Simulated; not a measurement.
## Nudged elastic band run: GeH$_{5}$O

input.yaml

```yaml
crystal:
  periodic: [false, false, false]
  atoms:
    - { symbol: Ge, position_ang: [0.030493, -0.00668, -0.325587] }
    - { symbol: H, position_ang: [0.14541, 0.221718, 1.188235] }
    - { symbol: H, position_ang: [1.406816, -0.021171, -0.984315] }
    - { symbol: H, position_ang: [-0.863676, 1.079993, -0.939565] }
    - { symbol: O, position_ang: [-0.660127, -1.601931, -0.643148] }
    - { symbol: H, position_ang: [-1.529068, -1.769694, -0.31421] }
    - { symbol: H, position_ang: [0.079751, 0.008264, 5.139789] }
magnetization:
  spin_polarized: true
  initial_magnetization: 1
basis:
  gaussian: { orbitals: def2-SVP }
hamiltonian:
  xc: hf
neb:
  order_check: false
  images: 7
  f_tol: 0.03
  max_iterations: 60
  final_atoms:
    - { symbol: Ge, position_ang: [-0.08882267, 0.40840011, -0.89148971] }
    - { symbol: H, position_ang: [-0.00376125, -0.60160521, 2.93262685] }
    - { symbol: H, position_ang: [1.4298896, 0.31762446, -1.08565862] }
    - { symbol: H, position_ang: [-0.84281967, 0.15293978, -2.21514496] }
    - { symbol: O, position_ang: [-0.48963188, -0.86461385, 0.27604273] }
    - { symbol: H, position_ang: [-1.40800236, -1.02234684, 0.43418841] }
    - { symbol: H, position_ang: [0.01274723, -0.47989945, 3.6706343] }
  initial_path:
    images:
      - { positions_ang: [[0.030493, -0.00668, -0.325587], [0.14541, 0.221718, 1.188235], [1.406816, -0.021171, -0.984315], [-0.863676, 1.079993, -0.939565], [-0.660127, -1.601931, -0.643148], [-1.529068, -1.769694, -0.31421], [0.079751, 0.008264, 5.139789]] }
      - { positions_ang: [[0.02218552, -0.00563763, -0.24490903], [0.1107011, 0.16846878, 1.34044268], [1.41915494, -0.01679978, -0.86989422], [-0.83205888, 1.12450002, -0.83546332], [-0.70444676, -1.5643546, -0.62709454], [-1.46863529, -1.80555361, -0.18598286], [0.06269836, 0.00987583, 4.5441003]] }
      - { positions_ang: [[0.01387804, -0.00459526, -0.16423107], [0.07599221, 0.11521955, 1.49265037], [1.43149387, -0.01242855, -0.75547344], [-0.80044175, 1.16900703, -0.73136165], [-0.74876652, -1.52677821, -0.61104109], [-1.40820258, -1.84141323, -0.05775572], [0.04564573, 0.01148765, 3.9484116]] }
      - { positions_ang: [[0.00557056, -0.00355289, -0.0835531], [0.04128331, 0.06197033, 1.64485805], [1.44383281, -0.00805733, -0.64105266], [-0.76882463, 1.21351405, -0.62725997], [-0.79308628, -1.48920181, -0.59498763], [-1.34776986, -1.87727284, 0.07047141], [0.02859309, 0.01309948, 3.3527229]] }
      - { positions_ang: [[-0.00273692, -0.00251051, -0.00287514], [0.00657441, 0.00872111, 1.79706574], [1.45617174, -0.0036861, -0.52663189], [-0.73720751, 1.25802107, -0.52315829], [-0.83740604, -1.45162541, -0.57893418], [-1.28733715, -1.91313245, 0.19869855], [0.01154046, 0.0147113, 2.7570342]] }
      - { positions_ang: [[-0.02425836, 0.10021714, -0.22502878], [0.0039905, -0.14386047, 2.08095602], [1.44960121, 0.07664154, -0.66638857], [-0.76361055, 0.98175075, -0.94615496], [-0.7504625, -1.30487252, -0.36518995], [-1.31750345, -1.69043605, 0.25757101], [0.01184215, -0.10894138, 2.98543423]] }
      - { positions_ang: [[-0.04577979, 0.2029448, -0.44718242], [0.00140658, -0.29644205, 2.3648463], [1.44303067, 0.15696918, -0.80614525], [-0.79001359, 0.70548043, -1.36915162], [-0.66351896, -1.15811963, -0.15144572], [-1.34766975, -1.46773965, 0.31644348], [0.01214384, -0.23259407, 3.21383425]] }
      - { positions_ang: [[-0.06730123, 0.30567245, -0.66933606], [-0.00117733, -0.44902363, 2.64873658], [1.43646014, 0.23729682, -0.94590194], [-0.81641663, 0.4292101, -1.79214829], [-0.57657542, -1.01136674, 0.0622985], [-1.37783605, -1.24504325, 0.37531594], [0.01244554, -0.35624676, 3.44223427]] }
      - { positions_ang: [[-0.08882267, 0.40840011, -0.89148971], [-0.00376125, -0.60160521, 2.93262685], [1.4298896, 0.31762446, -1.08565862], [-0.84281967, 0.15293978, -2.21514496], [-0.48963188, -0.86461385, 0.27604273], [-1.40800236, -1.02234684, 0.43418841], [0.01274723, -0.47989945, 3.6706343]] }
```

Command:

```bash
$ dft run input.yaml --threads 1 --pin off --max-ram 2048MiB --backend cpu --events-out ev --progress --plain --runs-dir out
```

Output, in part (warnings, iteration lines, the closing report on the highest movable image, with atoms numbered from 0):

```
NEB end point (image 0): max|allowed force component| = 6.490e-3 eV/Å (the criterion of neb.relax_end_points is 1.000e-2)
NEB end point (image 8): max|allowed force component| = 3.058e-2 eV/Å (the criterion of neb.relax_end_points is 1.000e-2)
WARN: NEB: the barrier is in doubt: the path turns back at the climbing image. Check it with more images (neb.images), a lower neb.f_tol or relaxed end points
NEB iter   1: max|band force component| = 1.065e1 eV/Å  barrier→ = 2.1459 eV  barrier← = 2.6696 eV  Δτ_max = 0.2000 Å  (353 SCF iters)
NEB iter   2: max|band force component| = 4.444e0 eV/Å  barrier→ = 0.4161 eV  barrier← = 0.9398 eV  Δτ_max = 0.2000 Å  (243 SCF iters)
NEB iter   3: max|band force component| = 2.358e0 eV/Å  barrier→ = 0.1804 eV  barrier← = 0.7041 eV  Δτ_max = 0.2000 Å  (246 SCF iters)
NEB iter   4: max|band force component| = 3.394e0 eV/Å  barrier→ = 0.2488 eV  barrier← = 0.7725 eV  Δτ_max = 0.1008 Å  (257 SCF iters)
NEB iter   5: max|band force component| = 6.962e-1 eV/Å  barrier→ = 0.3132 eV  barrier← = 0.8368 eV  Δτ_max = 0.1985 Å  (252 SCF iters)
NEB iter   6: max|band force component| = 1.881e0 eV/Å  barrier→ = 0.2555 eV  barrier← = 0.7792 eV  Δτ_max = 0.1017 Å  (260 SCF iters)
NEB iter   7: max|band force component| = 4.651e-1 eV/Å  barrier→ = 0.2408 eV  barrier← = 0.7645 eV  CI = image 3  Δτ_max = 0.2000 Å  (256 SCF iters)
NEB iter   8: max|band force component| = 9.463e-1 eV/Å  barrier→ = 0.3207 eV  barrier← = 0.8444 eV  CI = image 3  Δτ_max = 0.1007 Å  (262 SCF iters)
NEB iter   9: max|band force component| = 6.088e-1 eV/Å  barrier→ = 0.3385 eV  barrier← = 0.8621 eV  CI = image 3  Δτ_max = 0.2000 Å  (258 SCF iters)
NEB iter  10: max|band force component| = 5.531e-1 eV/Å  barrier→ = 0.3566 eV  barrier← = 0.8803 eV  CI = image 3  Δτ_max = 0.2000 Å  (262 SCF iters)
NEB iter  11: max|band force component| = 7.877e-1 eV/Å  barrier→ = 0.3505 eV  barrier← = 0.8742 eV  CI = image 3  Δτ_max = 0.1995 Å  (249 SCF iters)
NEB iter  12: max|band force component| = 8.515e-1 eV/Å  barrier→ = 0.3366 eV  barrier← = 0.8603 eV  CI = image 3  Δτ_max = 0.2000 Å  (262 SCF iters)
NEB iter  13: max|band force component| = 9.215e-1 eV/Å  barrier→ = 0.3174 eV  barrier← = 0.8410 eV  CI = image 3  Δτ_max = 0.2000 Å  (237 SCF iters)
NEB iter  14: max|band force component| = 1.069e0 eV/Å  barrier→ = 0.3545 eV  barrier← = 0.8782 eV  CI = image 3  Δτ_max = 0.1935 Å  (240 SCF iters)
NEB iter  15: max|band force component| = 1.841e0 eV/Å  barrier→ = 0.5424 eV  barrier← = 1.0661 eV  CI = image 3  Δτ_max = 0.1986 Å  (261 SCF iters)
NEB iter  16: max|band force component| = 1.639e0 eV/Å  barrier→ = 0.6404 eV  barrier← = 1.1641 eV  CI = image 3  Δτ_max = 0.1918 Å  (265 SCF iters)
NEB iter  17: max|band force component| = 1.722e0 eV/Å  barrier→ = 0.5624 eV  barrier← = 1.0861 eV  CI = image 3  Δτ_max = 0.1971 Å  (258 SCF iters)
NEB iter  18: max|band force component| = 1.271e0 eV/Å  barrier→ = 0.5524 eV  barrier← = 1.0761 eV  CI = image 3  Δτ_max = 0.1930 Å  (256 SCF iters)
NEB iter  19: max|band force component| = 7.285e-1 eV/Å  barrier→ = 0.7475 eV  barrier← = 1.2712 eV  CI = image 3  Δτ_max = 0.1185 Å  (252 SCF iters)
NEB iter  20: max|band force component| = 5.620e-1 eV/Å  barrier→ = 0.6509 eV  barrier← = 1.1745 eV  CI = image 3  Δτ_max = 0.1908 Å  (250 SCF iters)
NEB iter  21: max|band force component| = 5.280e-1 eV/Å  barrier→ = 0.6006 eV  barrier← = 1.1242 eV  CI = image 3  Δτ_max = 0.1002 Å  (252 SCF iters)
NEB iter  22: max|band force component| = 1.553e-1 eV/Å  barrier→ = 0.5887 eV  barrier← = 1.1123 eV  CI = image 3  Δτ_max = 0.0630 Å  (247 SCF iters)
NEB iter  23: max|band force component| = 1.288e-1 eV/Å  barrier→ = 0.5868 eV  barrier← = 1.1104 eV  CI = image 3  Δτ_max = 0.0955 Å  (257 SCF iters)
NEB iter  24: max|band force component| = 8.174e-2 eV/Å  barrier→ = 0.5849 eV  barrier← = 1.1086 eV  CI = image 3  Δτ_max = 0.0625 Å  (249 SCF iters)
NEB iter  25: max|band force component| = 5.923e-2 eV/Å  barrier→ = 0.5848 eV  barrier← = 1.1084 eV  CI = image 3  Δτ_max = 0.0445 Å  (233 SCF iters)
NEB iter  26: max|band force component| = 5.403e-2 eV/Å  barrier→ = 0.5847 eV  barrier← = 1.1083 eV  CI = image 3  Δτ_max = 0.0348 Å  (227 SCF iters)
NEB iter  27: max|band force component| = 3.988e-2 eV/Å  barrier→ = 0.5846 eV  barrier← = 1.1083 eV  CI = image 3  Δτ_max = 0.0328 Å  (235 SCF iters)
NEB iter  28: max|band force component| = 2.063e-2 eV/Å  barrier→ = 0.5846 eV  barrier← = 1.1083 eV  CI = image 3  Δτ_max = 0.0000 Å  (524 SCF iters)
Total energy: -58578.45199094 eV, -2152.7184047663 hartree
Atom 0 at    -0.018094    -0.058814     0.174197 Å, force    -0.001001     0.001671     0.000379 eV/Å
Atom 1 at     0.002900     0.220602     1.861403 Å, force     0.001201    -0.002468    -0.005378 eV/Å
Atom 2 at     1.396053    -0.350349    -0.355232 Å, force    -0.000301     0.000782     0.001985 eV/Å
Atom 3 at    -0.629629     1.136883    -0.573603 Å, force     0.000338    -0.000865    -0.000658 eV/Å
Atom 4 at    -1.040321    -1.487176    -0.020828 Å, force     0.005213     0.000518    -0.002963 eV/Å
Atom 5 at    -1.078474    -1.883264    -0.877703 Å, force    -0.004940    -0.001084     0.001306 eV/Å
Atom 6 at    -0.022836     0.332618     2.912965 Å, force    -0.000510     0.001445     0.005330 eV/Å
Dipole moment:     0.164416     0.092404    -0.362978 e Å
```

The run converged. A vibrational analysis at the climbing image gives one clearly imaginary mode, 1925i cm⁻¹: a first-order saddle point. Another band between the same ends, with other settings, climbed to 0.198 eV only, so this may not be the lowest route.

Final band (atoms are numbered from 1 in the order of the input):

```json
{"image": "0", "path coordinate (Å)": "0.00", "energy (kcal/mol)": "0.0", "Ge1–H2 (Å)": "1.54", "H2–H7 (Å)": "3.96"}
{"image": "1", "path coordinate (Å)": "1.23", "energy (kcal/mol)": "0.2", "Ge1–H2 (Å)": "1.54", "H2–H7 (Å)": "2.92"}
{"image": "2", "path coordinate (Å)": "2.47", "energy (kcal/mol)": "1.1", "Ge1–H2 (Å)": "1.53", "H2–H7 (Å)": "2.35"}
{"image": "3", "path coordinate (Å)": "3.70", "energy (kcal/mol)": "13.5", "Ge1–H2 (Å)": "1.71", "H2–H7 (Å)": "1.06"}
{"image": "4", "path coordinate (Å)": "5.07", "energy (kcal/mol)": "-8.9", "Ge1–H2 (Å)": "2.89", "H2–H7 (Å)": "0.75"}
{"image": "5", "path coordinate (Å)": "6.45", "energy (kcal/mol)": "-11.1", "Ge1–H2 (Å)": "4.02", "H2–H7 (Å)": "0.75"}
{"image": "6", "path coordinate (Å)": "7.82", "energy (kcal/mol)": "-11.2", "Ge1–H2 (Å)": "4.37", "H2–H7 (Å)": "0.75"}
{"image": "7", "path coordinate (Å)": "9.19", "energy (kcal/mol)": "-11.4", "Ge1–H2 (Å)": "4.03", "H2–H7 (Å)": "0.75"}
{"image": "8", "path coordinate (Å)": "10.57", "energy (kcal/mol)": "-12.1", "Ge1–H2 (Å)": "3.96", "H2–H7 (Å)": "0.75"}
```

Run time: 2.4 min on 1 thread of Intel(R) Xeon(R) 6975P-C (Granite Rapids) (shared host), peak memory 0.17 GiB.
